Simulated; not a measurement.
CH2Si, SMILES `C=[Si]` (excited triplet) (charge 0, multiplicity 3). This triplet is an excited state, 1.70 eV above the relaxed singlet at the level composite: frozen-core CCSD(T) with HF/cc-pVQZ and the correlation energy extrapolated as X^-3 from cc-pVTZ and cc-pVQZ, plus CCSDT(Q) minus CCSD(T) in cc-pVDZ.

Cartesian coordinates (Å):
```xyz
4

C     -0.1660     0.0004    -0.0562
Si     1.7052    -0.0150    -0.0497
H     -0.7667     0.9102    -0.0738
H     -0.7817    -0.8993    -0.0428
```
Charge 0, spin multiplicity 3.

Frozen-core energies in 6-31g from the program at a geometry from B3LYP-D3(BJ)/def2-TZVP; the HF reference has <S^2> = 2.01 and the T1 diagnostic is 0.016.

```tsv
level	energy (Ha)
HF	-327.80754
MP2	-327.90824
CCSD	-327.93290
```

Task: Estimate the energies of CCSD(T), CCSDT, CCSDT(Q) and CCSDTQ, and give each level's difference from CCSDTQ.

Result: 
```tsv
level	energy (Ha)	difference from CCSDTQ (mHa)
MP2	-327.90824	27.93
CCSD	-327.93290	3.27
CCSD(T)	-327.93541	0.77
CCSDT	-327.93596	0.21
CCSDT(Q)	-327.93616	0.01
CCSDTQ	-327.93617	0.00
```
